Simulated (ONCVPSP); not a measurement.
# Building the ONCV potential for Ac (LDA (Perdew-Zunger), scalar-relativistic).

ONCVPSP 4.0.1 was run on this input:

```
# ATOM AND REFERENCE CONFIGURATION
# atsym  z   nc   nv     iexc    psfile
  Ac 89.00   12    5        3      upf
#
#   n    l    f
    1    0    2.00
    2    0    2.00
    2    1    6.00
    3    0    2.00
    3    1    6.00
    3    2   10.00
    4    0    2.00
    4    1    6.00
    4    2   10.00
    4    3   14.00
    5    0    2.00
    5    1    6.00
    5    2   10.00
    6    0    2.00
    6    1    6.00
    6    2    1.00
    7    0    2.00
#
# PSEUDOPOTENTIAL AND OPTIMIZATION
# lmax
    3
#
#   l,   rc,      ep,       ncon, nbas, qcut
    0    2.50    0.00    3    7    6.00
    1    2.00    0.00    4    8    4.60
    2    1.50    0.00    5   10   12.00
    3    2.05    0.04    4    9    5.80
#
# LOCAL POTENTIAL
# lloc, lpopt,  rc(5),   dvloc0
    4    3    1.25    6.00
#
# VANDERBILT-KLEINMAN-BYLANDER PROJECTORs
# l, nproj, debl
    0    2    2.30
    1    2    3.50
    2    2    0.90
    3    1    0.60
#
# MODEL CORE CHARGE
# icmod, fcfact, rcfact
    3    5.75    1.40
#
# LOG DERIVATIVE ANALYSIS
# epsh1, epsh2, depsh
   -4.00    5.00    0.02
#
# OUTPUT GRID
# rlmax, drl
    6.00    0.01
#
# TEST CONFIGURATIONS
# ncnf
    4
# nvcnf
#   n    l    f
    5
    5    2   10.00
    6    0    2.00
    6    1    6.00
    6    2    1.00
    7    0    1.00
#
    5
    5    2   10.00
    6    0    2.00
    6    1    6.00
    6    2    1.00
    7    0    0.00
#
    5
    5    2   10.00
    6    0    2.00
    6    1    6.00
    6    2    0.00
    7    0    0.00
#
    5
    5    2   10.00
    6    0    2.00
    6    1    6.00
    6    2    2.00
    7    0    1.00
#
```

Command:

```bash
oncvpsp.x < Ac.dat > Ac.out
```

Output (shortened: citation, most of the input echo, consistency checks and plot data are left out):

```
ONCVPSP  (Optimized Norm-Conservinng Vanderbilt PSeudopotential)
scalar-relativistic version 4.0.1

#   n    l    f        energy (Ha)
    1    0    2.00    -3.9337959E+03
    2    0    2.00    -7.2625364E+02
    2    1    6.00    -6.0982143E+02
    3    0    2.00    -1.8109104E+02
    3    1    6.00    -1.4850462E+02
    3    2   10.00    -1.1881610E+02
    4    0    2.00    -4.4963732E+01
    4    1    6.00    -3.4308628E+01
    4    2   10.00    -2.3115139E+01
    4    3   14.00    -1.1063696E+01
    5    0    2.00    -9.6602396E+00
    5    1    6.00    -6.4348351E+00
    5    2   10.00    -2.9463488E+00
    6    0    2.00    -1.5002018E+00
    6    1    6.00    -7.4411675E-01
    6    2    1.00    -8.7384249E-02
    7    0    2.00    -1.5031720E-01

Reference configufation results
  iterations    24
  all-electron total energy (Ha)   -2.56908241D+04

Begin loop to  construct optimized pseudo wave functions
and semi-local pseudopoentials for all angular momenta

Calculating optimized projector #   1

 for l=   0

    Fraction of norm inside rc  0.948520
    Optimizing pswf for qcut=   6.00 a_B^-1,  ecut=  18.00 Ha
    Residual kinetic energy error=  5.10D-08 Ha

    Energy error per electron        Cutoff
         Ha          eV             Ha
         0.01000     0.27211        8.40
         0.00100     0.02721       10.96
         0.00010     0.00272       13.07
         0.00001     0.00027       14.83

Calculating optimized projector #   2

 for l=   0

    Fraction of norm inside rc  0.075598
    Optimizing pswf for qcut=   6.00 a_B^-1,  ecut=  18.00 Ha
    Residual kinetic energy error=  1.66D-08 Ha

    Energy error per electron        Cutoff
         Ha          eV             Ha
         0.01000     0.27211        6.61
         0.00100     0.02721        9.75
         0.00010     0.00272       12.19
         0.00001     0.00027       14.07

   Wellstate for l =  1  n =  8
     eigenvalue =   2.7559
     asymptotic potential =   3.2559
     half-point radius =  3.3724

Calculating optimized projector #   1

 for l=   1

    Fraction of norm inside rc  0.557564
    Optimizing pswf for qcut=   4.60 a_B^-1,  ecut=  10.59 Ha
    Residual kinetic energy error=  9.37D-04 Ha

    Energy error per electron        Cutoff
         Ha          eV             Ha
         0.01000     0.27211        7.33
         0.00100     0.02721       10.83
         0.00010     0.00272       41.93
         0.00001     0.00027       52.15

Calculating optimized projector #   2

 for l=   1

    Fraction of norm inside rc  0.112292
    Optimizing pswf for qcut=   4.60 a_B^-1,  ecut=  10.59 Ha
    Residual kinetic energy error=  6.57D-03 Ha

    Energy error per electron        Cutoff
         Ha          eV             Ha
         0.01000     0.27211       10.15
         0.00100     0.02721       18.41
         0.00010     0.00272       48.91
         0.00001     0.00027       61.44

Calculating optimized projector #   1

 for l=   2

    Fraction of norm inside rc  0.932329
    Optimizing pswf for qcut=  11.99 a_B^-1,  ecut=  71.87 Ha
    Residual kinetic energy error=  6.08D-08 Ha

    Energy error per electron        Cutoff
         Ha          eV             Ha
         0.01000     0.27211       31.17
         0.00100     0.02721       37.94
         0.00010     0.00272       43.45
         0.00001     0.00027       47.86

Calculating optimized projector #   2

 for l=   2

    Fraction of norm inside rc  0.035536
    Optimizing pswf for qcut=  11.99 a_B^-1,  ecut=  71.87 Ha
    Residual kinetic energy error=  7.12D-09 Ha

    Energy error per electron        Cutoff
         Ha          eV             Ha
         0.01000     0.27211       23.56
         0.00100     0.02721       31.82
         0.00010     0.00272       38.56
         0.00001     0.00027       44.04

WARNING wellstate: localized bound state found for n= 5 l= 3
WARNING this state with energy -0.00425863
WARNING will be used for the first projector

Calculating optimized projector #   1

 for l=   3

    Fraction of norm inside rc  0.600698
    Optimizing pswf for qcut=   5.80 a_B^-1,  ecut=  16.83 Ha
    Residual kinetic energy error=  6.23D-03 Ha

    Energy error per electron        Cutoff
         Ha          eV             Ha
         0.01000     0.27211       16.21
         0.00100     0.02721       55.70
         0.00010     0.00272       89.40

Construct Vanderbilt / Kleinmman-Bylander projectors

B matrix Hermiticity error, ll=   0
   1   2    1.1432E-04

  Orthonormal projector coefficients  6.9202E+00  8.8141E-01

B matrix Hermiticity error, ll=   1
   1   2   -4.1630E-04

  Orthonormal projector coefficients  7.3464E+00  1.3543E+00

B matrix Hermiticity error, ll=   2
   1   2    4.2249E-04

  Orthonormal projector coefficients -5.7189E+00 -1.3812E+00

Model core correction analysis
  based on d2Exc/dn_idn_j

d2excae - all-electron derivatives

   -2.298682D-02   -9.522352D-03   -5.178853D-03   -1.107630D-03
   -8.564278D-04
   -9.522511D-03   -2.097823D-02   -1.735115D-02   -5.194971D-03
   -1.904781D-03
   -5.179063D-03   -1.735129D-02   -1.866819D-02   -9.284096D-03
   -3.900933D-03
   -1.107632D-03   -5.194774D-03   -9.283794D-03   -1.497778D-02
   -1.476926D-02
   -8.564363D-04   -1.904705D-03   -3.900526D-03   -1.476625D-02
   -1.940109D-02

d2excps - pseudofunction derivatives with no core correction

   -3.835600D-02   -1.433528D-02   -6.998741D-03   -1.858987D-03
   -1.397053D-03
   -1.433580D-02   -2.175779D-02   -1.819738D-02   -5.275584D-03
   -2.002680D-03
   -6.999220D-03   -1.819768D-02   -1.940202D-02   -9.322125D-03
   -3.978072D-03
   -1.859035D-03   -5.275318D-03   -9.321751D-03   -1.502846D-02
   -1.478238D-02
   -1.397089D-03   -2.002581D-03   -3.977639D-03   -1.477938D-02
   -1.941174D-02

rms 2nd derivative error    3.426433E-03

rmatch, rhocmatch    0.8409   21.0069

Teter function model core charge with specified parameters

d2excps - pseudofunction derivatives with core correction

   -2.346360D-02   -1.109818D-02   -5.798668D-03   -1.197645D-03
   -1.018374D-03
   -1.109736D-02   -2.014863D-02   -1.745648D-02   -5.173532D-03
   -1.843012D-03
   -5.798058D-03   -1.745656D-02   -1.903736D-02   -9.281608D-03
   -3.908798D-03
   -1.197743D-03   -5.174332D-03   -9.282136D-03   -1.499044D-02
   -1.477058D-02
   -1.018348D-03   -1.842927D-03   -3.908388D-03   -1.476754D-02
   -1.939488D-02

rms 2nd derivative error    5.246805E-04

Pseudoatom total energy -158.876816

Diagnostic tests using Vanderbilt-Kleinman-Bylander pseudopotentials
  1 or more projectors used as specified by nproj input data

   l    rcore       rmatch      e in        delta e   norm test  slope test

   0   2.5129744   2.5892737  -1.5002018  -0.0000009   1.0001151   1.0001097
   0   2.5129744   2.5892737  -0.1503172   0.0000018   1.0000313   1.0000205

   1   2.0020033   2.0627885  -0.7441168  -0.0000043   1.0000667   1.0000834
   1   2.0020033   2.0627885   2.7558832   0.0000575   1.0004652   1.0004652

   2   1.5023175   1.5479311  -2.9463488  -0.0000278   1.0003098   1.0003220
   2   1.5023175   1.5479311  -0.0873842   0.0000148   1.0001218   1.0001173

   3   2.0504856   2.1127428  -0.0042586   0.0000009   1.0000201   0.9999902

 Testing for bound ghosts
   n   l    E NL Schr. Eq   E Basis Diag.   E Cutoff

   1   0       -1.500203       -1.500107     30.19
   2   0       -0.150315       -0.134887     30.19

   2   1       -0.744121       -0.743845     75.34

   3   2       -2.946377       -2.946373    246.57
   4   2       -0.087369        0.028516    246.57

   4   3       -0.004258        0.001802     92.37

 Testing for highly-localized positive-energy ghosts
       l    <radius>/rc     E Basis Diag.   E Cutoff

       0        0.836264        0.982034     30.19  WARNING - GHOST(+)

       1        0.744167        5.218015     75.34  WARNING - GHOST(+)

Test configuration 0

   n   l     f        eae           eps        diff
   1   0  2.0000-3933.79586129
   2   0  2.0000 -726.25364022
   2   1  6.0000 -609.82143091
   3   0  2.0000 -181.09104495
   3   1  6.0000 -148.50462126
   3   2 10.0000 -118.81609586
   4   0  2.0000  -44.96373225
   4   1  6.0000  -34.30862760
   4   2 10.0000  -23.11513889
   4   3 14.0000  -11.06369570
   5   0  2.0000   -9.66023960
   5   1  6.0000   -6.43483514
   5   2 10.0000   -2.94634877   -2.94637653   -2.78D-05
   6   0  2.0000   -1.50020180   -1.50020273   -9.26D-07
   6   1  6.0000   -0.74411675   -0.74412108   -4.33D-06
   6   2  1.0000   -0.08738425   -0.08736944    1.48D-05
   7   0  2.0000   -0.15031720   -0.15031539    1.81D-06

    Total energies and differences
      AE_ref= -2.56908241D+04  AE_tst= -2.56908241D+04  dif=  0.00D+00
      PS_ref= -1.58876816D+02  PS_tst= -1.58876816D+02  dif=  1.14D-13
      PSP excitation error= -1.14D-13

Test configuration 1

   n   l     f        eae           eps        diff
   1   0  2.0000-3934.01340536
   2   0  2.0000 -726.47065452
   2   1  6.0000 -610.03844214
   3   0  2.0000 -181.30808469
   3   1  6.0000 -148.72165845
   3   2 10.0000 -119.03310149
   4   0  2.0000  -45.18073622
   4   1  6.0000  -34.52561604
   4   2 10.0000  -23.33210607
   4   3 14.0000  -11.28066028
   5   0  2.0000   -9.87689402
   5   1  6.0000   -6.65136470
   5   2 10.0000   -3.16258744   -3.16285033   -2.63D-04
   6   0  2.0000   -1.71513772   -1.71528928   -1.52D-04
   6   1  6.0000   -0.95738557   -0.95739665   -1.11D-05
   6   2  1.0000   -0.28091152   -0.28088256    2.90D-05
   7   0  1.0000   -0.32810337   -0.32811540   -1.20D-05

    Total energies and differences
      AE_ref= -2.56908241D+04  AE_tst= -2.56905867D+04  dif=  2.37D-01
      PS_ref= -1.58876816D+02  PS_tst= -1.58639395D+02  dif=  2.37D-01
      PSP excitation error= -6.80D-05

Test configuration 2

   n   l     f        eae           eps        diff
   1   0  2.0000-3934.26608567
   2   0  2.0000 -726.72260795
   2   1  6.0000 -610.29038618
   3   0  2.0000 -181.56001316
   3   1  6.0000 -148.97358037
   3   2 10.0000 -119.28499200
   4   0  2.0000  -45.43253377
   4   1  6.0000  -34.77737952
   4   2 10.0000  -23.58383254
   4   3 14.0000  -11.53237792
   5   0  2.0000  -10.12796390
   5   1  6.0000   -6.90218128
   5   2 10.0000   -3.41285140   -3.41366292   -8.12D-04
   6   0  2.0000   -1.96264078   -1.96305545   -4.15D-04
   6   1  6.0000   -1.20124443   -1.20127057   -2.61D-05
   6   2  1.0000   -0.49836889   -0.49834321    2.57D-05

    Total energies and differences
      AE_ref= -2.56908241D+04  AE_tst= -2.56901631D+04  dif=  6.61D-01
      PS_ref= -1.58876816D+02  PS_tst= -1.58215655D+02  dif=  6.61D-01
      PSP excitation error= -2.03D-04

Test configuration 3

psatom: WARNING lschvkbb convergence error n,l,iter=   4   2   5
ea(ii),et,emin,emax -1.033948E-01 -1.137343E-01 -1.137343E-01 -1.137343E-01
run_config: WARNING for fully non-local PS atom, stg. 1
 WARNING no output for configuration 4

Test configuration 4

   n   l     f        eae           eps        diff
   1   0  2.0000-3933.76761790
   2   0  2.0000 -726.22380685
   2   1  6.0000 -609.79163037
   3   0  2.0000 -181.06143932
   3   1  6.0000 -148.47502280
   3   2 10.0000 -118.78636126
   4   0  2.0000  -44.93430501
   4   1  6.0000  -34.27920496
   4   2 10.0000  -23.08568487
   4   3 14.0000  -11.03425256
   5   0  2.0000   -9.63077628
   5   1  6.0000   -6.40535563
   5   2 10.0000   -2.91669471   -2.91635084    3.44D-04
   6   0  2.0000   -1.47095246   -1.47123369   -2.81D-04
   6   1  6.0000   -0.71762100   -0.71774855   -1.28D-04
   6   2  2.0000   -0.07263482   -0.07260307    3.18D-05
   7   0  1.0000   -0.14021844   -0.14025113   -3.27D-05

    Total energies and differences
      AE_ref= -2.56908241D+04  AE_tst= -2.56907588D+04  dif=  6.53D-02
      PS_ref= -1.58876816D+02  PS_tst= -1.58811395D+02  dif=  6.54D-02
      PSP excitation error= -1.59D-04
```

The run took about 6 s on one core of a shared server CPU.
